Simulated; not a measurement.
Basis-set extrapolation for CH7BFNOSi (`CBO[SiH](N)F`) (PBE0-D4/def2-TZVP geometry, frozen core, the Gaussian-basis code of the program). Multiplicity 1, RHF reference.

```json
{"": "HF", "def2-TZVPP": "-584.675993", "def2-QZVPP": "-584.700532"}
{"": "MP2 correlation", "def2-TZVPP": "-1.087493", "def2-QZVPP": "-1.173826"}
{"": "CCSD(T) correlation", "def2-TZVPP": "-1.166839", "def2-QZVPP": "not run"}
```

Energies in hartree. Use E(X) = E(∞) + A·exp(−7.88·√X) for Hartree–Fock and E(X) = E(∞) + B·X^(−2.97) for correlation, with X = 3 and 4, and add CCSD(T) minus MP2 of the smaller set to the MP2 limit.

Question: What is the CCSD(T) energy at the basis-set limit?

Answer: HF limit: -584.700532 + (-0.024539) × 0.13774 = -584.70391. MP2 limit: -1.173826 + (-0.086333) × 0.74074 = -1.23778. Higher-order term: -1.166839 − (-1.087493) = -0.07935. Total: -586.02104 hartree, 467.9 kJ/mol below CCSD(T)/def2-TZVPP.

Wall-clock times of runs on this molecule (13 atoms): PBE0-D4/def2-TZVPP single point, 2.2 s; PBE0-D4/def2-TZVP relaxation, 32 s. They ran on one NVIDIA H100 GPU, with 2 threads of AMD EPYC 7R13. The hosts and some GPUs were shared, and the program was a development build.
